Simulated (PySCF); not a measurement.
C2H8N, SMILES C[NH2+]C, charge +1. Atoms are numbered in the order given.

```xyz
11

C      1.2629     0.0000     0.2740
N      0.0000     0.0000    -0.5373
C     -1.2629     0.0000     0.2740
H      2.1249     0.0000    -0.4050
H      1.2739     0.8990     0.9028
H      1.2739    -0.8990     0.9028
H      0.0000    -0.8174    -1.1638
H      0.0000     0.8174    -1.1638
H     -2.1249     0.0000    -0.4050
H     -1.2739    -0.8990     0.9028
H     -1.2739     0.8990     0.9028
```
Charge +1, spin multiplicity 1.

Geometry: B3LYP-D3(BJ)/def2-SVP. The isomer is the one that the SMILES or the coordinates give; other isomers of the formula were not compared.

All values below come from PySCF with M06-2X/def2-TZVPD.

Atomic charges (e):

```tsv
atom	meta-Löwdin	IAO
C1	?	-0.31
N2	?	-0.19
C3	?	-0.31
H4	?	0.20
H5	?	0.19
H6	?	0.19
H7	?	0.33
H8	?	0.33
H9	?	0.20
H10	?	0.19
H11	?	0.19
```

### Question
Complete the blanks. (Estimate from the structure and the level; the computed values follow.)

### Answer

- C1, meta-Löwdin: -0.23
- N2, meta-Löwdin: -0.10
- C3, meta-Löwdin: -0.23
- H4, meta-Löwdin: 0.16
- H5, meta-Löwdin: 0.16
- H6, meta-Löwdin: 0.16
- H7, meta-Löwdin: 0.30
- H8, meta-Löwdin: 0.30
- H9, meta-Löwdin: 0.16
- H10, meta-Löwdin: 0.16
- H11, meta-Löwdin: 0.16
